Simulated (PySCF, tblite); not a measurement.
Isomers of C4H9FSi. Computed with GFN2-xTB (tblite): harmonic, unscaled wavenumbers at the GFN2-xTB geometry, gas phase. The method is semi-empirical: single wavenumbers can be off by several per cent or more. Modes of hydrogen on silicon can be 10 to 20 % off. One conformer each.

Electronic energies: PBE0/pcSseg-1 single points on the GFN2-xTB geometries (PySCF, gas phase).

```json
{"SMILES": "FC[C@@H]1CC[SiH2]1", "electronic energy, lowest = 0 (kJ/mol)": "60.1"}
{"SMILES": "C[Si@H]1C[C@H](F)C1", "electronic energy, lowest = 0 (kJ/mol)": "3.9"}
{"SMILES": "C/C([SiH3])=C/CF", "electronic energy, lowest = 0 (kJ/mol)": "84.2"}
{"SMILES": "C[C@@H]1[SiH2]C[C@H]1F", "electronic energy, lowest = 0 (kJ/mol)": "42.8"}
{"SMILES": "C[C@@H]1C[SiH2][C@H]1F", "electronic energy, lowest = 0 (kJ/mol)": "67.6"}
{"SMILES": "C=C(C)[SiH2]CF", "electronic energy, lowest = 0 (kJ/mol)": "82.7"}
{"SMILES": "C[Si@H]1C[C@@H](F)C1", "electronic energy, lowest = 0 (kJ/mol)": "0.0"}
```

How do GFN2-xTB zero-point energies change the relative energies?

```csv
SMILES,ZPE (kJ/mol),of it from modes above 1550 cm⁻¹,electronic (kJ/mol),"with ZPE, lowest = 0 (kJ/mol)",lowest mode (cm⁻¹),rings
C[Si@H]1C[C@@H](F)C1,311.4,157.9,0.0,0.0,60,1
C[Si@H]1C[C@H](F)C1,311.1,157.8,3.9,3.5,46,1
C[C@@H]1[SiH2]C[C@H]1F,308.0,152.9,42.8,39.4,72,1
FC[C@@H]1CC[SiH2]1,308.9,151.9,60.1,57.6,70,1
C[C@@H]1C[SiH2][C@H]1F,307.8,153.0,67.6,64.0,63,1
C=C(C)[SiH2]CF,299.9,163.4,82.7,71.2,27,0
C/C([SiH3])=C/CF,296.1,157.5,84.2,68.9,33,0
```

The zero-point energies span 15.3 kJ/mol, from `C/C([SiH3])=C/CF` to `C[Si@H]1C[C@@H](F)C1`. The lowest isomer stays, but the order above it changes.

And how do the electronic energies of GFN2-xTB itself compare?

`C[Si@H]1C[C@@H](F)C1` 21.7; `C[Si@H]1C[C@H](F)C1` 22.8; `C[C@@H]1[SiH2]C[C@H]1F` 0.0; `FC[C@@H]1CC[SiH2]1` 14.1; `C[C@@H]1C[SiH2][C@H]1F` 8.2; `C=C(C)[SiH2]CF` 70.4; `C/C([SiH3])=C/CF` 26.6 kJ/mol, lowest = 0. Against the energies above, taken from the same isomer `C[Si@H]1C[C@@H](F)C1`, the largest difference is 81.1 kJ/mol.

What do entropy and thermal enthalpy add at 298.15 K and 1 bar (rigid rotor, harmonic oscillator, one conformer each)?

```
                SMILES  point group  symmetry number  S (J/(mol K))  H − H(0) (kJ/mol)  ZPE + H − H(0) − TS (kJ/mol)
  C[Si@H]1C[C@@H](F)C1           Cs                1          359.6              22.70                         226.9
   C[Si@H]1C[C@H](F)C1           Cs                1          361.9              22.83                         226.0
C[C@@H]1[SiH2]C[C@H]1F           C1                1          348.7              21.83                         225.9
    FC[C@@H]1CC[SiH2]1           C1                1          351.1              21.60                         225.8
C[C@@H]1C[SiH2][C@H]1F           C1                1          350.2              21.96                         225.3
        C=C(C)[SiH2]CF           C1                1          388.7              25.68                         209.7
      C/C([SiH3])=C/CF           Cs                1          375.5              24.75                         208.9
```

Wall times with 15 atoms in the input: PBE0/pcSseg-1 NMR shielding in PySCF (7 runs), 16 to 36 s each. They ran on one thread of various Arm Neoverse and Intel Xeon processors. The times give a sense of scale. The hosts were shared with other jobs, which can slow a run.
